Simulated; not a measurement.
The numbers below are computed, except where a source is named.
Question: These are the eigenvalues of the occupied orbitals of an atom or ion with whole-number occupations (hartree). Code: a radial shooting solver on a logarithmic mesh with Libxc functionals. Model: scalar-relativistic Kohn-Sham, r2SCAN, spin-polarised, spherical densities, finite nucleus; meta-GGA in the generalised Kohn-Sham scheme; Fermi nuclear charge, rms radius of each element as measured or else 0.836 A^(1/3) + 0.57 fm.

orbital  eigenvalue
1s down   -4264.786
1s up     -4264.786
2s up     -798.7947
2s down   -798.7943
2p up     -663.9815
2p down   -663.9812
3s up     -202.2409
3s down   -202.2275
3p up     -164.6742
3p down   -164.6603
3d up     -131.8993
3d down   -131.8886
4s up     -51.85427
4s down   -51.84721
4p up     -39.53526
4p down   -39.53042
4d up     -27.04068
4d down   -27.03483
4f up     -13.82135
4f down   -13.80954
5s up     -11.57180
5s down   -11.53031
5p up      -7.78453
5p down    -7.72560
5d up      -3.73928
5d down    -3.66225
6s up      -1.82942
6s down    -1.75225
6p up      -0.90961
6p down    -0.84287
7s up      -0.16859
5f up      -0.14706
7s down    -0.14223
6d up      -0.10084

Which element is it, and in what charge state? The configuration may be excited. Open shells, if any, are filled with parallel spins first.

Answer: Z = 92, uranium, charge 0: U in [Rn] 5f3 6d1 7s2. The list shows which subshells hold electrons but not how many an open one holds; the 1s level, -4264.8 hartree, gives Z - s = 92.4 by -(Z - s)^2/2, which with screening and relativity narrows Z to a few neighbours, and the depths of the outer levels then fix element, charge and occupations together.

Time and hardware: the calculation behind this took 0.29 s on one thread (processor not recorded).
